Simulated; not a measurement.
The input (input.yaml):

```yaml
crystal:
  periodic: [false, false, false]
  atoms:
    - { symbol: Ge, position_ang: [-0.40157, 0.800633, 0.344181] }
    - { symbol: O, position_ang: [0.463168, -0.761206, -0.10636] }
    - { symbol: C, position_ang: [1.011717, -1.578113, 0.902059] }
    - { symbol: C, position_ang: [-0.86965, 1.185622, -1.501032] }
    - { symbol: H, position_ang: [-0.392681, 0.305649, -1.936871] }
    - { symbol: H, position_ang: [-1.57663, 0.475196, 1.314592] }
    - { symbol: H, position_ang: [0.607632, 1.770231, 1.029486] }
    - { symbol: H, position_ang: [1.794689, -1.061646, 1.509879] }
    - { symbol: H, position_ang: [0.243802, -1.970693, 1.613169] }
    - { symbol: H, position_ang: [1.494293, -2.455918, 0.420107] }
    - { symbol: H, position_ang: [-0.417164, 2.113447, -1.89463] }
    - { symbol: H, position_ang: [-1.957607, 1.176698, -1.69458] }
basis:
  gaussian: { orbitals: def2-SVP }
hamiltonian:
  xc: pbe
  dispersion: d4
relax:
  f_tol: 0.03
  max_steps: 50
```

Launched with:

```bash
$ dft run input.yaml --threads 2 --pin off --max-ram 3072MiB --backend cpu --events-out ev --progress --plain --runs-dir out
```

Hardware: 2 threads of Intel(R) Xeon(R) Platinum 8175M CPU @ 2.50GHz (Skylake/Cascade Lake) (shared host).

Question: Roughly how long does this run take, and how much memory?

Answer: 20 s, with a peak of 0.17 GiB, for 7 ionic steps.
